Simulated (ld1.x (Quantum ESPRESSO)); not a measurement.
Logarithmic derivatives: Cs (Z = 55), ultrasoft

caesium, ultrasoft, made with ld1.x (Quantum ESPRESSO) 7.5 (PBE, fully relativistic). Core [Kr] 4d10, reference 5s2 5p6 5d0 6s0 6p1. Waves: 5s (bound): rcut 2.30, rcutus 2.55 bohr; 6s (bound, empty): rcut 2.30, rcutus 2.55 bohr; 5p (bound): rcut 2.85, rcutus 3.30 bohr; 6p (bound): rcut 2.85, rcutus 3.30 bohr; 5d (bound, empty): rcut 4.20, rcutus 4.50 bohr; 5d channel at 4.9 Ry: rcut 4.20, rcutus 4.50 bohr. Local part: all-electron potential smoothed inside 1.95 bohr (lloc = -1). Core correction: none. Augmentation charge: PSQ, inside the norm-conserving radii.

Open shells are filled in proportion to 2j + 1 (rel_dist='average').

The phase is arctan(r·u′/u) with u = r·R(r), unwrapped; energies in Ry, scanned from -4 to 5 Ry. A pole is an energy at which the radial function vanishes at the test radius. The pseudo phase is shifted by a multiple of π to meet the all-electron one at the reference energy, and phase errors are pseudo minus all-electron; the curves can meet again beyond the range given. Levels narrower than the energy grid can be missing from the lists of poles.

```json
{"channel": "p1/2", "radius (bohr)": "4.89", "reference energy (Ry)": "-0.10", "poles, all-electron": "-1.15, 0.86, 3.57", "poles, pseudo": "-1.15, 0.79, 2.78", "unbroken range about the reference energy with phases within 0.05 rad": "below 1.1", "phase error 1 Ry above the reference energy (rad)": "-0.025"}
{"channel": "p3/2", "radius (bohr)": "4.89", "reference energy (Ry)": "-0.09", "poles, all-electron": "-1.03, 0.94, 3.71", "poles, pseudo": "-1.03, 0.89, 2.91", "unbroken range about the reference energy with phases within 0.05 rad": "below 1.3", "phase error 1 Ry above the reference energy (rad)": "-0.017"}
{"channel": "d3/2", "radius (bohr)": "4.89", "reference energy (Ry)": "-0.08", "poles, all-electron": "0.14, 1.92, 4.87", "poles, pseudo": "0.24, 4.86", "unbroken range about the reference energy with phases within 0.05 rad": "-0.2 to 0.0", "phase error 1 Ry above the reference energy (rad)": "+1.683"}
{"channel": "d5/2", "radius (bohr)": "4.89", "reference energy (Ry)": "-0.08", "poles, all-electron": "0.15, 1.95, 4.90", "poles, pseudo": "0.26, 4.90", "unbroken range about the reference energy with phases within 0.05 rad": "-0.2 to 0.0", "phase error 1 Ry above the reference energy (rad)": "+1.576"}
```

Note: ghost states, extra bound levels that the all-electron valence spectrum of the same l lacks: d3/2 at -75.7 eV, d5/2 at -72.6 eV (s, p1/2, p3/2 not tested). A true bound ghost makes a file unfit for plane-wave use. Its overlap operator is not positive definite in a basis up to 400 Ry (lowest eigenvalue s -0.04, p1/2 -0.28, p3/2 -0.21), so the file is unfit for use: the generalised eigenproblem breaks down once the basis is large enough, and its test numbers describe a broken file.

Phases in the d3/2 channel:

| E (Ry) | all-electron | pseudo |
| --- | --- | --- |
| -4.00 | 1.468 | 1.474 |
| -3.76 | 1.465 | 1.470 |
| -3.52 | 1.461 | 1.467 |
| -3.28 | 1.457 | 1.463 |
| -3.04 | 1.453 | 1.459 |
| -2.80 | 1.448 | 1.454 |
| -2.56 | 1.442 | 1.449 |
| -2.32 | 1.435 | 1.444 |
| -2.08 | 1.427 | 1.437 |
| -1.84 | 1.418 | 1.429 |
| -1.60 | 1.406 | 1.419 |
| -1.36 | 1.391 | 1.407 |
| -1.12 | 1.371 | 1.390 |
| -0.88 | 1.342 | 1.366 |
| -0.64 | 1.294 | 1.325 |
| -0.40 | 1.185 | 1.228 |
| -0.16 | 0.542 | 0.588 |
| 0.08 | -1.480 | -1.423 |
| 0.32 | -1.728 | -1.609 |
| 0.56 | -1.927 | -1.677 |
| 0.80 | -2.548 | -1.723 |
| 1.04 | -4.104 | -1.768 |
| 1.28 | -4.489 | -1.822 |
| 1.52 | -4.613 | -1.899 |
| 1.76 | -4.679 | -2.028 |
| 2.00 | -4.727 | -2.300 |
| 2.24 | -4.770 | -2.980 |
| 2.48 | -4.818 | -3.856 |
| 2.72 | -4.889 | -4.250 |
| 2.96 | -5.040 | -4.419 |
| 3.20 | -5.716 | -4.509 |
| 3.44 | -7.320 | -4.565 |
| 3.68 | -7.628 | -4.604 |
| 3.92 | -7.726 | -4.633 |
| 4.16 | -7.777 | -4.656 |
| 4.40 | -7.809 | -4.676 |
| 4.64 | -7.834 | -4.695 |
| 4.88 | -7.855 | -4.714 |

The run behind this took 1.9 s of wall time on one thread (processor not recorded).
